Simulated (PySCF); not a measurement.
Species: 7-methoxycoumarin, C10H8O3.
Z-matrix (Å and degrees, PBE0-D3(BJ)/def2-SVP geometry), rows numbered from 1:
```
C 
O   1  1.4031
C   2  1.3403  1  119.08
C   3  1.4110  2  115.85  1   179.89
C   4  1.3783  3  119.89  2   179.83
C   5  1.4081  4  121.22  3     0.03
C   6  1.4345  5  124.79  4  -179.83
C   7  1.3532  6  120.69  5  -179.94
C   8  1.4562  7  121.49  6     0.18
O   9  1.1981  8  126.55  7   179.49
O   9  1.3859  8  115.55  7    -0.44
C  11  1.3467  9  123.81  8     0.41
C   3  1.3952  2  123.93  1    -0.13
H   1  1.1036  2  111.63  3   -61.30
H   1  1.0969  2  106.57  3   179.76
H   1  1.1036  2  111.63  3    60.88
H   4  1.0907  3  118.23  2    -0.13
H   5  1.0928  4  119.96  3  -179.98
H   7  1.0938  6  118.81  5     0.06
H   8  1.0901  7  122.84  6   179.97
H  13  1.0887  3  122.99  2     0.19
```

NICS = −σ at a ghost point: NICS(0) at the centroid of the ring atoms, NICS(1) 1 Å to either side along the normal of their mean plane, zz for the tensor component along that normal. Level: GIAO PBE0/pcSseg-1 (PySCF, non-relativistic, gas phase) on the PBE0-D3(BJ)/def2-SVP geometry, one conformer.

Ring bond lengths (Å), with Mayer bond orders in brackets: C3–C4 1.411 (1.33), C4–C5 1.378 (1.53), C5–C6 1.408 (1.30), C6–C12 1.405 (1.25), C12–C13 1.396 (1.44), C13–C3 1.395 (1.36); C6–C7 1.434 (1.14), C7–C8 1.353 (1.63), C8–C9 1.456 (1.12), C9–O11 1.386 (0.95), O11–C12 1.347 (1.00), C12–C6 1.405 (1.25).

**Question.** Give the NICS values of each ring in ppm.

**Answer.** 
```tsv
ring	type	NICS(0)	NICS(1), two faces	NICS(1)zz, two faces	rms pucker (Å)	centre to ring atoms, mean (Å)
C3–C4–C5–C6–C12–C13	6-membered carbocycle; formal bonds all aromatic	-9.4	-10.4 / -10.4	-23.6 / -23.6	0.00	1.40
C6–C7–C8–C9–O11–C12	6-membered ring with O; bonds drawn aromatic by RDKit's count	-0.4	-3.5 / -3.5	-4.2 / -4.2	0.00	1.40
```

**Question.** What can be read from them?

**Answer.** 
- C3–C4–C5–C6–C12–C13: mean NICS(1)zz -23.6 ppm, shielded. For a flat ring without four-coordinate atoms the NICS criterion counts such a value as aromatic, though in fused rings the probe also feels the neighbouring ring.
- C6–C7–C8–C9–O11–C12: mean NICS(1)zz -4.2 ppm, shielded. That is too small in size for a clear verdict by the NICS criterion, though in fused rings the probe also feels the neighbouring ring.

**Question.** How equal are the bonds by HOMA? Use HOMA with the parameters of Krygowski (1993).

**Answer.** 
- C3–C4–C5–C6–C12–C13: HOMA 0.94 = 1 − EN − GEO, with mean bond length 1.399 Å, EN = α(Ropt − mean)² = 0.031 and GEO = α × variance = 0.031. The geometric and the magnetic index point the same way.
- C6–C7–C8–C9–O11–C12: HOMA 0.08; the largest term is that of C9–O11, α(R − Ropt)² = 2.30. The geometric and the magnetic index point the same way.

**Question.** At the second NICS(1) probe listed for ring C3–C4–C5–C6–C12–C13, 1 Å off the ring, how large is the induced field along the normal in 7.05 T applied along it?

**Answer.** NICSzz × B0 = -23.6 ppm × 7.05 T = -166 μT, against the applied field.

**Question.** Give the inner angles of the rings and the Hirshfeld charges of the ring atoms.

**Answer.** 
- C3–C4–C5–C6–C12–C13: C3 120.2° (+0.087 e), C4 119.9° (-0.073 e), C5 121.2° (-0.039 e), C6 117.9° (-0.038 e), C12 121.8° (+0.086 e), C13 119.0° (-0.093 e); sum 720.0° against 720° for a flat convex ring.
- C6–C7–C8–C9–O11–C12: C6 117.3° (-0.038 e), C7 120.7° (-0.022 e), C8 121.5° (-0.071 e), C9 115.5° (+0.188 e), O11 123.8° (-0.079 e), C12 121.2° (+0.086 e); sum 720.0° against 720° for a flat convex ring.

**Question.** How shielded are the nuclei of the rings and their hydrogens (means over atoms taken as equivalent)?

**Answer.** 
```csv
atoms,environment,σ isotropic (ppm),"principal values of the symmetric part, first atom (ppm)"
C3,aromatic carbon bearing oxygen,16.6,"-64.7, 2.0, 112.4"
C4,aromatic CH carbon,66.2,"-19.2, 56.5, 161.1"
C5,aromatic CH carbon,50.4,"-49.0, 37.0, 163.4"
C6,ring-fusion aromatic carbon,69.6,"5.0, 18.0, 185.9"
C7,unsaturated ring CH carbon,36.0,"-79.2, 35.0, 152.1"
C8,unsaturated ring CH carbon,66.1,"-24.9, 76.4, 146.7"
C9,ring carbonyl carbon,25.1,"-79.2, 70.7, 83.7"
O11,ring oxygen,53.3,"-126.5, 55.3, 231.1"
C12,ring-fusion aromatic carbon,21.8,"-64.4, 15.5, 114.1"
C13,aromatic CH carbon,83.7,"17.9, 65.2, 167.9"
H17,aromatic hydrogen,24.35,"20.2, 25.1, 27.7"
H18,aromatic hydrogen,23.96,"20.2, 24.6, 27.2"
H19,hydrogen on carbon,23.83,"21.0, 23.0, 27.5"
H20,hydrogen on carbon,25.17,"21.9, 25.2, 28.4"
```

The list is cut; further classes of hydrogen are left out.

Timing: the PBE0/pcSseg-1 NMR shielding run behind this (21 atoms in its input) took 70 s of wall time on one thread of Intel Xeon Platinum 8488C, with a peak memory of 1.7 GiB. The machine was shared, so the time is rough.
